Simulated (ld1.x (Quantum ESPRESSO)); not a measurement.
LDA (PZ) TM dataset for lawrencium, fully relativistic all-electron reference.

lawrencium, norm-conserving Troullier–Martins (Kleinman–Bylander form), made with ld1.x (Quantum ESPRESSO) 7.5 (LDA (PZ), fully relativistic). Core [Rn], reference 5f14 6d0 7s2 7p1. Waves: 7s (bound): rc 2.50 bohr; 7p (bound): rc 4.20 bohr; 6d (bound, empty): rc 2.10 bohr; 5f (bound): rc 0.80 bohr. Local part: all-electron potential smoothed inside 2.75 bohr (lloc = -2). Core correction: Bessel-smoothed model core inside 0.60 bohr.

Open shells are filled in proportion to 2j + 1 (rel_dist='average').

Does the generator finish with these settings?

Yes, a potential is produced.

Estimate the cutoffs (Ry, on a coarse ladder) from which the occupation-weighted sum of valence levels, in a spherical-Bessel basis at the reference potential, stays within 10 and 1 mRy of its value at 400 Ry.

over 300 Ry and over 300 Ry.

Does the potential have ghost states?

No extra level below or beside the all-electron valence levels (s, p1/2, p3/2, d3/2, d5/2, f5/2, f7/2 tested). The logarithmic derivative shows an extra or strongly shifted pseudo pole above the reference energy (s near 1.14 Ry, p3/2 near 1.45 Ry).

Which valence shell sets the plane-wave cutoff?

5f: its level needs over 300 Ry to come within 1 mRy, against 15 Ry for 7s.

Its largest configuration-test error is -716 meV (5f13 6d1 7s2 7p1). 1 of 7 tests not solved or not reliable.

Time and hardware: the run behind this needed 3.1 s (wall time) on one thread (processor not recorded).
